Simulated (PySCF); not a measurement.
# Computed properties of Te(F)(Et) (C2H5FTe), SMILES CC[Te]F

C2H5FTe, SMILES CC[Te]F. The structure is a stationary point at PBE0-D3(BJ)/def2-SVP. The def2 effective core potentials stand for the cores of Te; spin–orbit coupling is left out. Other conformers were not sampled. All values are computed for the isolated molecule unless a solvent is named; none is compared with measurement here.

**Structure.** All 21 harmonic modes at PBE0-D3(BJ)/def2-SVP (PySCF) are real, so it is a minimum. With heavy atoms numbered as in [Te:1]([F:2])[CH2:3][CH3:4], the shortest bond between them is C3–C4 at 1.515 Å and the longest Te1–C3 at 2.152 Å.

**Vibrations.** The strongest infrared lines (harmonic, unscaled, degenerate partners summed) lie at 613 cm⁻¹ (43 km/mol, F 87 %, Te 13 %), 1218 cm⁻¹ (26 km/mol, H 71 %, C 29 %), 3055 cm⁻¹ (22 km/mol, H 97 %). The softest mode is at 69 cm⁻¹ and the zero-point energy is 42.1 kcal/mol.

**Electronic structure.** PBE0/def2-TZVP (PySCF) places the frontier levels at -6.17 and -2.19 eV, a gap of 3.98 eV, and gives a dipole moment of 2.78 D and a mean polarisability of 60.6 bohr³. PBE/def2-TZVP (PySCF) at the same geometry gives -5.03 and -3.07 eV, so its gap is 2.02 eV narrower. An orbital gap is neither the optical nor the fundamental gap.

**Excitations.** TDDFT-ωB97X/def2-SVPD (PySCF) has S1 at 2.33 eV (533 nm, f = 0.000, dark); the most intense of the 10 singlets computed lies at 6.00 eV (f = 0.17). T1 (TDA) is at 1.65 eV. TDDFT-PBE/def2-SVPD (PySCF) puts S1 at 2.25 eV.
